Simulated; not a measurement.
Reactions of C2H6OSiTe (`CC(=O)[Te][SiH3]`).

Calculated with an electronic-structure code (gas phase, PBE0-D4/def2-TZVP geometries, no zero-point term in ΔE). CBS: MP2 limit from def2 TZ/QZ plus the TZ coupled-cluster correction, frozen cores. This one scheme is used for every species. Functionals use def2-TZVPP. Elements past krypton have def2 core potentials. For Sb, Te outer-core shells are correlated without core-valence functions, which leaves a few kJ/mol of doubt a bond. Each species was taken in one conformer, which may not be the lowest.

| reaction | r2SCAN-D4 (kJ/mol) | ωB97X-V (kJ/mol) | MP2/CBS(def2) (kJ/mol) | CCSD(T)/CBS(def2) (kJ/mol) |
| --- | --- | --- | --- | --- |
| `CC(=O)[Te][SiH3]` + `CO[SiH](O)Cl` → `CO[SiH](Cl)OC` + `O=C[Te][SiH3]` | 91 | 88 | 101 | 93 |
| `CC(=O)[Te][SiH3]` + `[CH3][AlH2]` → `[CH3][AlH][Te][SiH3]` + acetaldehyde | -129 | -140 | -143 | -141 |
| `CC(=O)[Te][SiH3]` + ethylmethylamine → `CC[Te][SiH3]` + `CNC(C)=O` | -75 | -83 | -81 | -77 |
| `CC(=O)[Te][SiH3]` + acetaldehyde → acetone + `O=C[Te][SiH3]` | 1 | 3 | 6 | 4 |
| `CC(=O)[Te][SiH3]` + ethane → `CC[Te][SiH3]` + acetaldehyde | 49 | 31 | 33 | 31 |
| `CC(=O)[Te][SiH3]` + `C[SiH2]O[SiH3]` → `C[SiH2][Te][SiH3]` + `CC(=O)O[SiH3]` | 12 | 0 | 14 | 13 |
| `CC(=O)[Te][SiH3]` + `CCC(C)(C)O` → `CCC(C)(C)OC(C)=O` + `[SiH3][TeH]` | -38 | -55 | -29 | -36 |
| `CC(=O)[Te][SiH3]` + acetone → `[SiH3][TeH]` + `CC(=O)CC(C)=O` | 18 | 1 | 19 | 12 |
| `CC(=O)[Te][SiH3]` + `[CH3][SbH2]` → `[CH3][SbH][C](C)=O` + `[SiH3][TeH]` | 14 | 6 | 9 | 6 |
| `CC(=O)[Te][SiH3]` + `CB(O)O` → `OB(O)[Te][SiH3]` + acetone | -26 | -41 | -35 | -35 |

Largest T1 diagnostic: 0.016, for `O=C[Te][SiH3]`.

Wall times of runs on species here (6 to 23 atoms): PBE0-D4/def2-TZVPP single point (23 runs), 0.65 to 23 s each on 2 to 8 threads, plus one NVIDIA H100 GPU for 3 of the runs; PBE0-D4/def2-TZVP vibrational analysis (14 runs), 20 s to 6.1 min each on 2 to 8 threads. They ran on various AMD EPYC and Arm Neoverse processors (where recorded). Some hosts and some GPUs were shared, and the program was a development build.
